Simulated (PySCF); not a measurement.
# At: ionisation energy

At [Xe] 4f14 5d10 6s2 6p5 [6p1/2^2 6p3/2^3, M_J = 3/2] → At⁺ [Xe] 4f14 5d10 6s2 6p4 [6p1/2^2 6p3/2^2, M_J = 2], as a difference of total energies. Calculation: PySCF 2.14, in x2c-SVPall-2c (7s11p7d2f, 89 functions); the two-component X2C-1e Hamiltonian. Correlated levels: [Kr] 4d10 4f14 frozen; the 22 highest virtual spinors dropped. "Screened" scales the spin-orbit matrix elements by Boettger's factors to mimic the two-electron term; Breit and QED terms are absent.

| method | ionisation energy (eV) |
| --- | --- |
| GHF (spin-free) | 8.863 |
| GMP2 (spin-free) | 9.408 |
| GHF (screened spin-orbit) | 8.130 |
| GMP2 (screened spin-orbit) | 8.721 |

The spin-free rows relax to the high-spin LS determinant and lack the spin-orbit shift.

Errors of the correlated levels include the incompleteness of this basis and the frozen core.

The labels give the starting determinants; with spin-orbit coupling the two ends relaxed to ⟨J²⟩ = 3.75, ⟨L²⟩ = 2.26, ⟨S²⟩ = 1.02 and ⟨J²⟩ = 6.01, ⟨L²⟩ = 3.06, ⟨S²⟩ = 1.84.

Which method comes closest to the reference value, and which is furthest?

The reference is 9.318 eV (measured; NIST Atomic Spectra Database, ionization energies). Closest: GMP2 (spin-free) (error 0.090 eV); furthest: GHF (screened spin-orbit) (error -1.188 eV).
